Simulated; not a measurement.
Ideal-gas functions of `BOCO` at 500 K and 1 bar, from a frequency run at PBE0-D4/def2-TZVP.

Molar mass 59.86 g/mol, point group C1 (symmetry number 1), electronic degeneracy 1, moments of inertia 20.244, 102.346, 104.411 u Å². Harmonic wavenumbers (cm⁻¹, unscaled): 77, 323, 389, 416, 575, 940, 1033, 1045, 1071, 1141, 1213, 1278, 1375, 1401, 1462, 1523, 2552, 2658, 3040, 3109, 3851.

Use S(trans) = R[1.5 ln M + 2.5 ln T − 1.1517]; rotational temperatures θ = 24.2544 K / I; S(rot) = R[ln(√π/σ · √(T³/θAθBθC)) + 1.5]; for each mode x = 1.438777 ν̃/T, S = R[x/(eˣ − 1) − ln(1 − e⁻ˣ)] and H = RT x/(eˣ − 1); 1 cm⁻¹ = 0.0119627 kJ/mol; R = 8.31446 J/(mol·K).

Q: By hand: the entropy, in J/(mol·K).

A: Translation 170.6. Rotation: θ = 1.1981, 0.237, 0.2323 K, giving 106.0. Vibration, mode by mode: 20.86, 9.22, 7.80, 7.30, 5.02, 2.19, 1.77, 1.72, 1.62, 1.38, 1.17, 1.01, 0.80, 0.75, 0.65, 0.57, 0.04, 0.03, 0.01, 0.01, 0.00, in all 63.9. Electronic 0.0. Sum 340.5 J/(mol·K).

Q: By hand: H − E and G − E in kJ/mol, counted from the electronic energy.

A: Zero-point energy ½ × 30472 × 0.0119627 = 182.3; thermal vibration 17.6; translation, rotation and pV give 4 RT = 16.6. H − E = 216.5 kJ/mol, and G − E = 216.5 − 500 × 340.5/1000 = 46.2 kJ/mol.

Vibration gives 19 % of the entropy, 20.9 J/(mol·K) of it from the mode under 150 cm⁻¹: soft modes count most, and the harmonic formula is weakest for them. The sum counts one conformer and one mirror image; others add a mixing term.

Wall-clock times of runs on this molecule (9 atoms): PBE0-D4/def2-TZVP relaxation, 21 s; PBE0-D4/def2-TZVP vibrational analysis, 2 min. They ran on 2 threads of Intel Xeon Platinum 8375C. The hosts were shared with other jobs. The program was a development build.
